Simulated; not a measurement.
Values are calculated unless marked as measured or tabulated.
Neutral neodymium, configuration [Xe] 4f4 6s1 7d1 (not the ground configuration). Code: a radial shooting solver on a logarithmic mesh with Libxc functionals. Model: scalar-relativistic Kohn-Sham, SCAN, spin-polarised, spherical densities, finite nucleus; open shells are filled with parallel spins first (spin-orbit coupling, left out, can overturn this in heavy ions); meta-GGA in the generalised Kohn-Sham scheme; Fermi nuclear charge, rms radius 4.9123 fm.

Normalised radial functions P(r) = r R(r), r in bohr:

r           5p up   4f up
0.002439   0.0035  0.0000
0.003496   0.0065  0.0000
0.005011   0.0120  0.0000
0.007182   0.0218  0.0000
0.01029    0.0389  0.0000
0.01475    0.0667  0.0001
0.02098    0.1068  0.0003
0.03007    0.1576  0.0010
0.0431     0.1998  0.0035
0.06178    0.1912  0.0115
0.08855    0.0788  0.0347
0.1269    -0.1344  0.0935
0.1805    -0.2940  0.2158
0.2587    -0.1670  0.4285
0.3708     0.2449  0.7014
0.5314     0.4448  0.9189
0.7617     0.0226  0.9451
1.092     -0.6481  0.7840
1.552     -0.8746  0.5417
2.225     -0.6040  0.3079
3.189     -0.2331  0.1453
4.571     -0.0484  0.0563
6.552     -0.0041  0.0150
9.316     -0.0001  0.0023
13.35     0.0000  0.0001
19.14     0.0000  0.0000
27.43     0.0000  0.0000
39.32     0.0000  0.0000
56.36      0.0000  0.0000

5p up: eigenvalue -27.045 eV, 3 radial nodes at r = 0.102, 0.303, 0.771 bohr, <r> = 1.73 bohr, 90 % of the charge inside 2.54 bohr. 4f up: eigenvalue -6.970 eV, 0 radial nodes, <r> = 1.09 bohr, 90 % of the charge inside 1.92 bohr.

Empty levels of this run are not shown, since the potential may be unsettled where no density lies.

The calculation behind this took 0.3 s on one thread (processor not recorded).
